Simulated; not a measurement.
Results at the PBE0-D4/def2-TZVP geometry: LUMO energy (ωB97M-V/def2-TZVPP) 0.77 eV; HOMO energy (PBE/def2-TZVPP) -6.92 eV; HOMO–LUMO gap (B3LYP/def2-TZVPP) 6.58 eV.

Which molecule gave them?
A. `C=C(C)BC`
B. `BC1(C)CC1`
C. `BCOCO`
D. `OC[CH2][GaH2]`

B. The others give `C=C(C)BC`: 0.54, -6.67, 5.82; `BCOCO`: 0.54, -6.41, 6.13; `OC[CH2][GaH2]`: 1.22, -6.09, 6.43.

B3LYP here is the variant with VWN-RPA as its local correlation; programs differ in this.

Wall time of a run on species here: PBE0-D4/def2-TZVP vibrational analysis, 1.8 min. It ran on 4 threads of Intel Xeon Platinum 8488C. Shared host; development build.
